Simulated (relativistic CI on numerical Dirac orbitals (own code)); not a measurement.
Radial Dirac CI calculation of Er¹²⁺.

Command:

```sh
python run_levels.py task.json out
```

Input:

```
atom Er  Z=68  charge=12  electrons=56
nucleus A=166  rms_radius_fm=5.2516
hamiltonian dirac-coulomb  breit=off  qed=on  c_scale=1
orbitals kli  potential=per-configuration
slater_scale 1
correlation none
mixing on
grid step=0.0125 r_max=15.5
scf mixing=0.4 start=green max_iterations=20 tolerance=2e-08 node_fill=0.05
configurations
  [Kr] 4d10 4f8 5s2
end
```

Output:

```
SCF 1: [Kr] 4d10 4f8 5s2
 iter      energy (Ha)   residual   last orbital (Ha)
    1    -12907.010876   5.36e+00    -16.23561
    2    -13025.669135   2.25e+00    -12.16975
    3    -13047.504100   4.09e-01     -9.61846
    4    -13048.672783   1.49e-01     -9.80689
    5    -13048.674349   1.57e-01     -9.81790
    6    -13048.781668   7.15e-03     -9.70485
    7    -13048.782996   3.79e-03     -9.71239
    8    -13048.782239   1.93e-03     -9.71254
    9    -13048.782479   4.68e-04     -9.71362
   10    -13048.782538   4.96e-05     -9.71405
   11    -13048.782543   1.64e-06     -9.71414
   12    -13048.782543   1.99e-07     -9.71414
   13    -13048.782543   9.53e-09     -9.71414
orbital energies (Ha): 4s -24.8585  4p1/2 -21.8915  4p3/2 -20.2722  4d3/2 -15.3689  4d5/2 -15.0664  5s -9.7141  4f5/2 -9.0231  4f7/2 -8.9685
configuration averages (Ha): Dirac-Coulomb, Breit, QED
  4f8                         -13048.782543    0.000000    8.617119
levels: no., configuration, term, J, E (cm-1), weight
   1 4f8                    7F   6                0.0  0.94
   2 4f8                    7F   5             3653.0  0.96
   3 4f8                    7F   4             5727.5  0.93
   4 4f8                    7F   3             7428.3  0.93
   5 4f8                    7F   2             8606.5  0.93
   6 4f8                    7F   1             9401.0  0.93
   7 4f8                    7F   0             9786.9  0.93
   8 4f8                    5D   4            30382.4  0.89
   9 4f8                    5L   10           40032.8  0.92
  10 4f8                    5G   6            40092.4  0.54
  11 4f8                    5D   3            40825.0  0.87
  12 4f8                    5L   9            42593.9  0.93
  13 4f8                    5G   5            42648.8  0.64
  14 4f8                    5G   4            43301.3  0.65
lowest total energy -13040.670808 Ha
end: converged
```

Against the reference input this run has: Breit term off, iteration limit 20. The reference run ends at -13027.899242 Ha with Breit and QED terms.
